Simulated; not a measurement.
`[CH3][Sn]([OH])([Cl])[Cl]` + `CB(N)S` → `CSB(C)N` + `[OH][SnH]([Cl])[Cl]`  (substitution at a C–Sn bond)

Computed with an electronic-structure code on PBE0-D4/def2-TZVP structures; ΔE is electronic, products minus reactants. CBS: MP2 limit from def2 TZ/QZ plus the TZ coupled-cluster correction, frozen cores. def2 core potentials past Kr. For Sn outer-core shells are correlated without core-valence functions, which leaves a few kJ/mol of doubt a bond. One conformer a species, not always the lowest.

```
             level  ΔE (eV)
SCS-MP2/def2-TZVPP     0.65
     HF/def2-QZVPP     0.59
```

Q: What does CCSD(T)/CBS give? (Best estimate.)

A: the program gave: +0.65 eV. The listed levels differ from it by 0.00, -0.06 eV.

Largest T1 diagnostic among the species: 0.012.

In def2-TZVPP, CCSD(T) changes the Hartree–Fock value by +0.06 eV (the triples alone add −0.00 eV) and MP2 changes it by +0.09 eV.

CCSD(T)/CBS has its own doubt, a few kJ/mol and more with outer-core shells, so smaller differences from it don't rank the levels.

Wall times of runs on species here (6 to 13 atoms): PBE0-D4/def2-TZVPP single point (4 runs), 2.9 to 5.5 s each; PBE0-D4/def2-TZVP vibrational analysis (2 runs), 1.9 to 2.9 min each. They ran on 2 to 4 threads of Arm Neoverse V2 (where recorded). Some hosts were shared with other jobs. The program was a development build.
